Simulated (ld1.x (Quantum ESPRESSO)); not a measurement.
# Logarithmic derivatives: Be (Z = 4), TM

| Property | Result |
| --- | --- |
| Element | Be |
| Generator | ld1.x (Quantum ESPRESSO) 7.5 |
| Type | norm-conserving Troullier–Martins (Kleinman–Bylander form) |
| Functional | LDA (PZ) |
| Relativity | scalar-relativistic |
| Frozen core | none |
| Valence charge | 4 |
| Reference configuration | 1s2 2s0 2p0 (charge +2) |
| Partial waves | 1s (bound): rc 0.50 bohr; 3d channel at 0.4 Ry: rc 2.85 bohr; 2p (bound, empty): rc 3.15 bohr |
| Local potential | the p channel |
| Core correction | none |

The phase is arctan(r·u′/u) with u = r·R(r), unwrapped; energies in Ry, scanned from -12 to 5 Ry. A pole is an energy at which the radial function vanishes at the test radius. The pseudo phase is shifted by a multiple of π to meet the all-electron one at the reference energy, and phase errors are pseudo minus all-electron; the curves can meet again beyond the range given. Levels narrower than the energy grid can be missing from the lists of poles.

Q: For each channel, where are the poles, and over which energies does the pseudopotential scatter like the atom?

A:

| channel | radius (bohr) | reference energy (Ry) | poles, all-electron | poles, pseudo | unbroken range about the reference energy with phases within 0.05 rad | phase error 1 Ry above the reference energy (rad) |
| --- | --- | --- | --- | --- | --- | --- |
| s | 3.39 | -9.61 | -1.27, 2.17 | -1.43, 2.31 | below -2.0 | +0.000 |
| p | 3.39 | -1.24 | -1.05, 1.80 | -1.05, 2.30 | below -0.4 | +0.086 |
| d | 3.39 | 0.40 | 0.77, 4.52 | 0.78 | -0.2 to 1.6 | +0.024 |

Phases in the d channel:

| E (Ry) | all-electron | pseudo |
| --- | --- | --- |
| -12.00 | 1.483 | 1.483 |
| -11.76 | 1.482 | 1.482 |
| -11.52 | 1.481 | 1.481 |
| -11.28 | 1.480 | 1.480 |
| -11.04 | 1.479 | 1.479 |
| -10.80 | 1.478 | 1.478 |
| -10.56 | 1.477 | 1.477 |
| -10.32 | 1.476 | 1.476 |
| -10.08 | 1.475 | 1.475 |
| -9.84 | 1.474 | 1.474 |
| -9.60 | 1.472 | 1.472 |
| -9.36 | 1.471 | 1.471 |
| -9.12 | 1.470 | 1.470 |
| -8.88 | 1.468 | 1.468 |
| -8.64 | 1.467 | 1.467 |
| -8.40 | 1.465 | 1.465 |
| -8.16 | 1.463 | 1.463 |
| -7.92 | 1.462 | 1.462 |
| -7.68 | 1.460 | 1.460 |
| -7.44 | 1.458 | 1.458 |
| -7.20 | 1.456 | 1.456 |
| -6.96 | 1.454 | 1.454 |
| -6.72 | 1.451 | 1.452 |
| -6.48 | 1.449 | 1.449 |
| -6.24 | 1.446 | 1.446 |
| -6.00 | 1.444 | 1.444 |
| -5.76 | 1.441 | 1.441 |
| -5.52 | 1.438 | 1.438 |
| -5.28 | 1.434 | 1.435 |
| -5.04 | 1.431 | 1.431 |
| -4.80 | 1.427 | 1.427 |
| -4.56 | 1.422 | 1.423 |
| -4.32 | 1.417 | 1.418 |
| -4.08 | 1.412 | 1.413 |
| -3.84 | 1.407 | 1.407 |
| -3.60 | 1.400 | 1.401 |
| -3.36 | 1.393 | 1.394 |
| -3.12 | 1.384 | 1.386 |
| -2.88 | 1.375 | 1.376 |
| -2.64 | 1.364 | 1.365 |
| -2.40 | 1.351 | 1.353 |
| -2.16 | 1.334 | 1.337 |
| -1.92 | 1.314 | 1.317 |
| -1.68 | 1.288 | 1.292 |
| -1.44 | 1.253 | 1.259 |
| -1.20 | 1.202 | 1.210 |
| -0.96 | 1.121 | 1.133 |
| -0.72 | 0.972 | 0.992 |
| -0.48 | 0.622 | 0.664 |
| -0.24 | -0.255 | -0.198 |
| 0.00 | -1.032 | -1.020 |
| 0.24 | -1.331 | -1.330 |
| 0.48 | -1.470 | -1.470 |
| 0.72 | -1.555 | -1.553 |
| 0.96 | -1.619 | -1.613 |
| 1.20 | -1.678 | -1.664 |
| 1.44 | -1.741 | -1.714 |
| 1.68 | -1.824 | -1.771 |
| 1.92 | -1.960 | -1.843 |
| 2.16 | -2.262 | -1.952 |
| 2.40 | -3.114 | -2.148 |
| 2.64 | -4.020 | -2.580 |
| 2.88 | -4.343 | -3.413 |
| 3.12 | -4.481 | -4.028 |
| 3.36 | -4.557 | -4.294 |
| 3.60 | -4.606 | -4.426 |
| 3.84 | -4.642 | -4.504 |
| 4.08 | -4.670 | -4.556 |
| 4.32 | -4.694 | -4.593 |
| 4.56 | -4.716 | -4.622 |
| 4.80 | -4.736 | -4.645 |

Time and hardware: the run behind this took 1.3 s of wall time on one thread (processor not recorded).
